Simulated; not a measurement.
Total energies of cyclo-(Cl2SiNMe)2 (C₂H₆Cl₄N₂Si₂) from the program at PBE0-D4/def2-TZVP, gas phase (1 Eh = 27.2114 eV = 2625.5 kJ/mol). The reference geometry is relaxed at PBE-D4/def2-SVP.

| atom | x (Å) | y (Å) | z (Å) |
| --- | --- | --- | --- |
| Si1 | 0.8035 | 0.6091 | -0.7367 |
| Cl2 | 0.6289 | 2.5645 | -1.3886 |
| Cl3 | 2.5622 | -0.1112 | -1.5489 |
| N4 | 0.6198 | 0.3653 | 0.9803 |
| C5 | 1.3386 | 0.8358 | 2.1470 |
| Si6 | -0.8131 | -0.5978 | 0.7381 |
| Cl7 | -0.6974 | -2.5442 | 1.4238 |
| Cl8 | -2.5626 | 0.1785 | 1.5225 |
| N9 | -0.5982 | -0.3990 | -0.9807 |
| C10 | -1.3301 | -0.8423 | -2.1499 |
| H11 | 2.4308 | 0.8643 | 1.9514 |
| H12 | 1.1809 | 0.1505 | 3.0045 |
| H13 | 1.0205 | 1.8543 | 2.4614 |
| H14 | -0.6384 | -1.0394 | -2.9950 |
| H15 | -2.0823 | -0.0967 | -2.4900 |
| H16 | -1.8632 | -1.7918 | -1.9395 |

| state | geometry | energy (Eh) |
| --- | --- | --- |
| charge 0 singlet | reference | -2608.54537 |
| charge 1 doublet | reference | -2608.22003 |
| charge 1 doublet | relaxed at PBE-D4/def2-SVP | -2608.22978 |
| free Si atom (triplet) | – | -289.24943 |
| free Cl atom (doublet) | – | -459.99739 |
| free N atom (quartet) | – | -54.54382 |
| free C atom (triplet) | – | -37.80537 |
| free H atom (doublet) | – | -0.50104 |

Q: Work out the vertical ionisation energy to the doublet.

A: E(charge 1 doublet) − E(charge 0 singlet) = -2608.22003 − (-2608.54537) = 0.32534 Eh = 8.85 eV. For comparison, −ε of the highest occupied level is 7.26 eV at this level, 1.59 eV less.

Q: How much does the charge 1 doublet relax, and what is the adiabatic ionisation energy?

A: Relaxation: -2608.22003 − (-2608.22978) = 0.00975 Eh = 0.27 eV. Adiabatic ionisation energy: 0.31559 Eh = 8.59 eV, without zero-point energy. 

Q: What is the binding energy per atom against free atoms?

A: Atoms: 2 × (-289.24943) + 4 × (-459.99739) + 2 × (-54.54382) + 2 × (-37.80537) + 6 × (-0.50104) = -2606.19304 Eh. Binding: -2606.19304 − (-2608.54537) = 2.35233 Eh = 64.01 eV, or 4.00 eV for each of 16 atoms (no zero-point energy, no counterpoise term).

Timing: 3 timed runs behind this (PBE0-D4/def2-TZVP single point; inputs of 16 atoms) needed 2.9 to 7.5 s of wall time each, on one NVIDIA H100 GPU, with 2 threads of AMD EPYC 7R13. Launch command: `dft run in.yaml --threads 2 --pin off --events-out ev --progress --plain --max-ram 20480MiB --backend cuda --devices 0, --max-vram 18GiB`. The hosts and some GPUs were shared with other jobs. The program was a development build.
